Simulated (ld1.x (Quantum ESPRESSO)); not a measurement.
PBE PAW dataset for Ni (Z = 28), scalar-relativistic all-electron reference.

ld1.x (Quantum ESPRESSO) 7.5 input, shortened:

```
&input
   title='Ni', zed=28., rel=1, dft='PBE', iswitch=3,
   config='[Ar] 3d8 4s0.5 4p0'
 /
 &inputp
   pseudotype=3, lpaw=.true., tm=.true., lloc=-1, rcloc=1.05,
   nlcc=.true., new_core_ps=.true.,
   which_augfun='BG', rmatch_augfun=1.05
 /
6
3S  1  0   2.00   0.00  1.00  1.15  0.0
4S  2  0   0.50   0.00  1.00  1.15  0.0
3P  2  1   6.00   0.00  1.05  1.20  0.0
4P  3  1   0.00   0.00  1.05  1.20  0.0
3D  3  2   8.00   0.00  1.15  1.55  0.0
3D  3  2   0.00  -1.40  1.15  1.55  0.0
 &test
   configts(1)='3s2 3p6 3d8 4s0.5 4p0'
 /
```

Results:

```
Configuration tests                       : test run stopped at test 1 of 7 (negative norm?)
Lowest eigenvalue of the overlap operator : -6.57 (p channel); it is negative, so in a basis up to 400 Ry S is not positive definite and the file is unfit for use
```

The ghost test of this file was not conclusive. Its overlap operator is not positive definite in a basis up to 400 Ry (lowest eigenvalue p -6.57), so the file is unfit for use: the generalised eigenproblem breaks down once the basis is large enough, and its test numbers describe a broken file.

Generation and tests took about 1.3 s on one core of a shared server CPU.
